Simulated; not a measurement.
# One elementary step

Start structure (CH7AlO3, closed shell), relaxed at PBE0-D4/def2-TZVP:

```xyz
12
angstrom
Al -0.2313 -0.3928 -0.0859
C 1.2111 0.4231 -1.1191
O -1.5168 -1.0257 -1.0208
O 0.0963 -1.0974 1.4748
H -0.4677 1.9695 0.9028
O -0.9333 1.1333 1.0045
H 0.8341 1.1438 -1.8520
H 1.9509 0.9343 -0.4945
H 1.7556 -0.3368 -1.6889
H -2.2593 -1.4814 -0.6304
H 0.2556 -2.0224 1.6415
H -0.6952 0.7525 1.8679
```

The step: CH₅AlO₂ ([CH3][Al]([OH])[OH]) + H₂O → AlH₃O₃ ([OH][Al]([OH])[OH]) + CH₄; bonds formed: C2–H5; dative contacts that become bonds: Al1–O6; bonds broken: Al1–C2, H5–O6. Basis: def2-TZVPP and def2-QZVPP; cores frozen in the correlated methods. Extrapolation: Hartree–Fock as exp(−7.88 √X), correlation as X^−2.97. Energies below are by CCSD(T) at an estimated basis limit (MP2 extrapolated from triple and quadruple zeta, plus CCSD(T) − MP2 in triple zeta).

**Question.** What are the electronic barrier and the energy of the step, from the start structure to the end structure? (An estimate is asked for; the value comes from the calculation.)

**Answer.** By the calculation: Barrier 21.26 kcal/mol; step energy -13.73 kcal/mol (downhill); reverse barrier, their difference, 34.99 kcal/mol. Barrier and step energy count from the start structure, the reverse barrier from the end structure.

The saddle point: One imaginary mode of 1224i cm⁻¹.
```json
{"pair": "Al1–O6", "start (Å)": "2.00", "saddle (Å)": "1.84", "end (Å)": "1.69"}
{"pair": "C2–H5", "start (Å)": "3.05", "saddle (Å)": "1.47", "end (Å)": "1.09"}
{"pair": "Al1–C2", "start (Å)": "1.95", "saddle (Å)": "2.10", "end (Å)": "3.03"}
{"pair": "H5–O6", "start (Å)": "0.96", "saddle (Å)": "1.21", "end (Å)": "2.70"}
```

Zero-point energy (harmonic, PBE0-D4): ZPE is 55.54 kcal/mol at the start and 52.75 kcal/mol at the saddle, so the barrier goes from 21.26 to 18.47 kcal/mol.

First-order rate constant out of the start structure at 698 K by transition-state theory, with harmonic vibrational free energies alone and no tunnelling: ΔA‡ = 20.18 kcal/mol, so k = (kB T/h) exp(−ΔA‡/kB T) ≈ 10^7 s⁻¹ (an order of magnitude at best: rotation, the number of equivalent paths and anharmonicity are left out).

The T1 diagnostic stays at or below 0.012.

The step is the kind of ligand exchange by which a precursor binds to a hydroxyl group, or is hydrolysed, in atomic layer deposition of oxides.

Labels in which every atom is bracketed show which atoms are joined, not bond orders.

For scale, one of the runs: CCSD(T)/def2-TZVPP, 264 basis functions, launched by `dft run in.yaml --threads 8 --pin off --events-out ev --progress --plain --max-ram 19148MiB`. Time: 33 s of wall clock on 8 CPU threads of an AMD EPYC 9R45; the host was shared. Peak host memory: 6.7 GiB.
